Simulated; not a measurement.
Pa LVII, configuration [Ar] 3d10 4s2 4p5. Calculated with a radial shooting solver on a logarithmic mesh with Libxc functionals: Dirac Kohn-Sham, PBE, spin-unpolarised, spherical densities, finite nucleus; open shells fill j = l - 1/2 first; Fermi nuclear charge, rms radius 5.6995 fm.

Normalised radial functions P(r) = r R(r) (large component), r in bohr:

r           3p1/2    4d3/2    4d5/2
0.002048   0.1905   0.0009   0.0003
0.00229    0.2132   0.0011   0.0004
0.002582   0.2410   0.0015   0.0006
0.002911   0.2727   0.0020   0.0008
0.003283   0.3091   0.0026   0.0012
0.003701   0.3507   0.0034   0.0016
0.004173   0.3981   0.0045   0.0023
0.004705   0.4522   0.0060   0.0032
0.005305   0.5137   0.0080   0.0045
0.005934   0.5782   0.0104   0.0061
0.00669    0.6557   0.0138   0.0085
0.007543   0.7422   0.0184   0.0117
0.008505   0.8378   0.0244   0.0162
0.009589   0.9423   0.0324   0.0223
0.01081    1.0547   0.0429   0.0306
0.01219    1.1733   0.0568   0.0417
0.01374    1.2953   0.0749   0.0566
0.01537    1.4085   0.0967   0.0748
0.01733    1.5236   0.1265   0.1003
0.01954    1.6247   0.1647   0.1335
0.02204    1.7023   0.2129   0.1763
0.02484    1.7447   0.2731   0.2306
0.02801    1.7386   0.3472   0.2984
0.03158    1.6699   0.4365   0.3817
0.03561    1.5246   0.5418   0.4816
0.03983    1.3095   0.6543   0.5900
0.04491    0.9868   0.7877   0.7210
0.05063    0.5682   0.9297   0.8635
0.05709    0.0628   1.0719   1.0102
0.06437   -0.5084   1.2021   1.1496
0.07258   -1.1113   1.3035   1.2659
0.08183   -1.7008   1.3558   1.3391
0.09226   -2.2238   1.3363   1.3460
0.1032    -2.6046   1.2341   1.2719
0.1164    -2.8545   1.0180   1.0876
0.1312    -2.9133   0.6846   0.7843
0.1479    -2.7782   0.2422   0.3656
0.1668    -2.4747  -0.2813  -0.1448
0.188     -2.0535  -0.8376  -0.7019
0.212     -1.5802  -1.3614  -1.2420
0.239     -1.1209  -1.7817  -1.6924
0.2674    -0.7509  -2.0253  -1.9723
0.3015    -0.4447  -2.0904  -2.0787
0.3399    -0.2362  -1.9520  -1.9760
0.3832    -0.1111  -1.6511  -1.6991
0.4321    -0.0456  -1.2611  -1.3184
0.4872    -0.0161  -0.8642  -0.9178
0.5493    -0.0048  -0.5263  -0.5680
0.6193    -0.0012  -0.2813  -0.3086
0.6927    -0.0003  -0.1375  -0.1533
0.781     0.0000  -0.0546  -0.0621
0.8806    0.0000  -0.0182  -0.0210
0.9929    0.0000  -0.0049  -0.0058

3p1/2: eigenvalue -7957.9 eV, 1 radial node at r = 0.0579 bohr, <r> = 0.138 bohr, 90 % of the charge inside 0.209 bohr. 4d3/2 (empty): eigenvalue -3311.5 eV, 1 radial node at r = 0.157 bohr, <r> = 0.300 bohr, 90 % of the charge inside 0.437 bohr. 4d5/2 (empty): eigenvalue -3250.4 eV, 1 radial node at r = 0.161 bohr, <r> = 0.306 bohr, 90 % of the charge inside 0.445 bohr.

Time and hardware: the calculation behind this took 0.1 s (wall time) on one thread (processor not recorded).
